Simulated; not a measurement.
Reaction (cleavage of the B–Si bond): `B[SiH2]B(C)[SiH3]` + `N[SiH](F)F` → `BN[SiH](F)F` + `CB([SiH3])[SiH3]`

Gas-phase electronic energies from the program, PBE0-D4/def2-TZVP geometries. CBS: MP2 limit from def2 TZ/QZ plus the TZ coupled-cluster correction, frozen cores. This one scheme is used for every species. Functionals use def2-TZVPP. B3LYP here is the variant with VWN-RPA as its local correlation; programs differ in this. One conformer a species, not always the lowest.

`B[SiH2]B(C)[SiH3]`:

```xyz
15

B     0.806    0.985    2.158
Si   -0.626   -0.254    1.529
B    -0.333   -0.101   -0.472
C    -0.799    1.164   -1.245
Si    0.676   -1.598   -1.368
H     0.586    2.154    2.277
H     1.929    0.608    2.322
H    -1.994    0.220    1.890
H    -0.447   -1.654    2.009
H     0.100    1.808   -1.242
H    -1.596    1.748   -0.780
H    -1.025    0.998   -2.302
H    -0.293   -2.720   -1.544
H     1.223   -1.254   -2.712
H     1.792   -2.104   -0.520
```

`N[SiH](F)F`:

Cartesian coordinates in Å:
```
N -0.129 1.001 0.294
Si 0.147 -0.572 -0.238
F 1.381 -1.156 0.569
F -1.040 -1.590 0.052
H -0.653 1.658 -0.259
H -0.101 1.258 1.268
H 0.394 -0.599 -1.687
```

`BN[SiH](F)F`:

Z-matrix (Å, degrees):
```
Si
N 1 1.714
F 1 1.585 2 109.8
F 1 1.585 2 110.1 3 -115.5
H 1 1.465 2 110.9 3 122.3
B 2 1.405 1 124.6 3 -124.5
H 2 1.012 1 118.0 3 55.7
H 6 1.195 2 119.7 1 -179.8
H 6 1.197 2 118.7 1 0.2
```

`CB([SiH3])[SiH3]`:

```xyz
13

C     0.705   -1.538    0.498
B     0.058   -0.205    0.031
Si   -1.292    0.743    1.193
Si    0.585    0.690   -1.700
H     0.142   -2.107    1.242
H     1.056   -2.200   -0.297
H     1.615   -1.190    1.022
H    -1.266    2.226    1.056
H    -1.176    0.401    2.640
H    -2.632    0.276    0.725
H     1.277   -0.202   -2.674
H     1.518    1.805   -1.356
H    -0.593    1.300   -2.380
```

| level | ΔE (kJ/mol) |
| --- | --- |
| r2SCAN-D4 | -142.4 |
| B3LYP-D4 | -149.5 |
| ωB97M-V | -152.2 |
| B2PLYP | -152.7 |
| PBE0 | -142.8 |
| B3LYP | -151.2 |
| SCS-MP2/def2-TZVPP | -155.3 |
| CCSD(T)/def2-TZVPP | -149.2 |

(1) What does CCSD(T)/CBS give? (Estimate.)

Largest T1 diagnostic among the species: 0.015.

Answers

(1) The program gave: -146.7 kJ/mol. The listed levels differ from it by 4.3, -2.8, -5.5, -6.0, 3.9, -4.5, -8.6, -2.5 kJ/mol.

In def2-TZVPP, CCSD(T) changes the Hartree–Fock value by +9.5 kJ/mol (the triples alone add +0.8 kJ/mol) and MP2 changes it by +4.8 kJ/mol. From PBE to PBE0 (25 % exact exchange), in def2-TZVPP and without D4, ΔE moves by −4.0 kJ/mol.

CCSD(T)/CBS has its own doubt, a few kJ/mol and more with outer-core shells, so smaller differences from it don't rank the levels.

Wall times of runs on species here (7 to 15 atoms): PBE0-D4/def2-TZVPP single point (4 runs), 1.8 to 2.9 s each on 2 to 4 threads, plus one NVIDIA H100 GPU for one of the runs; B3LYP-D4/def2-TZVPP single point (4 runs), 3 to 4.2 s each on 2 to 4 threads, plus one NVIDIA H100 GPU for one of the runs; PBE0-D4/def2-TZVP relaxation (4 runs), 15 to 60 s each on 2 to 4 threads, plus one NVIDIA H100 GPU for one of the runs; PBE0-D4/def2-TZVP vibrational analysis (3 runs), 71 s to 2.2 min each on 2 threads, plus one NVIDIA H100 GPU for one of the runs. They ran on various AMD EPYC and Intel Xeon processors. The hosts and some GPUs were shared, so the times are rough. The program was a development build.
